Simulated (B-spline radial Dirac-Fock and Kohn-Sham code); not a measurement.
# Magnetic form factor of the 5f shell of Pu⁴⁺

System: the Pu⁴⁺ ion in the configuration [Rn] 5f2 7s2 (an excited configuration).

Calculated with a radial atomic solver, using Dirac-Fock densities. ⟨j_K⟩ is the integral of the 5f radial density with the spherical Bessel function j_K(4πsr), s = sin θ/λ.

Hund's rules give S = 1, L = 5, J = 4 for 5f2, so g = 0.800, and the dipole approximation is F = ⟨j0⟩ + C₂⟨j2⟩ with C₂ = (2 − g)/g = 1.500.

```csv
s (Å⁻¹),⟨j0⟩,⟨j2⟩,⟨j4⟩,⟨j6⟩,F (dipole)
0,1.0000,0.0000,0.0000,0.0000,1.0000
0.05,0.9727,0.0109,0.0000,0.0000,0.9890
0.1,0.8953,0.0409,0.0007,0.0000,0.9566
0.15,0.7798,0.0834,0.0034,0.0001,0.9049
0.2,0.6426,0.1296,0.0093,0.0005,0.8370
0.25,0.5003,0.1713,0.0193,0.0015,0.7572
0.3,0.3663,0.2027,0.0329,0.0035,0.6703
0.35,0.2498,0.2208,0.0491,0.0070,0.5810
0.4,0.1554,0.2255,0.0660,0.0120,0.4936
0.45,0.0837,0.2183,0.0820,0.0184,0.4113
0.5,0.0331,0.2022,0.0957,0.0260,0.3365
0.6,-0.0183,0.1550,0.1128,0.0424,0.2142
0.7,-0.0271,0.1038,0.1153,0.0571,0.1286
0.8,-0.0163,0.0603,0.1060,0.0674,0.0742
0.9,-0.0004,0.0289,0.0898,0.0721,0.0429
1,0.0137,0.0091,0.0710,0.0717,0.0273
1.1,0.0231,-0.0013,0.0526,0.0671,0.0211
1.2,0.0279,-0.0051,0.0364,0.0599,0.0202
1.4,0.0270,-0.0022,0.0135,0.0423,0.0237
1.6,0.0194,0.0049,0.0020,0.0258,0.0267
```

Radial moments of the shell: ⟨r²⟩ = 1.503, ⟨r⁴⟩ = 3.866, ⟨r⁶⟩ = 15.88 in powers of bohr.
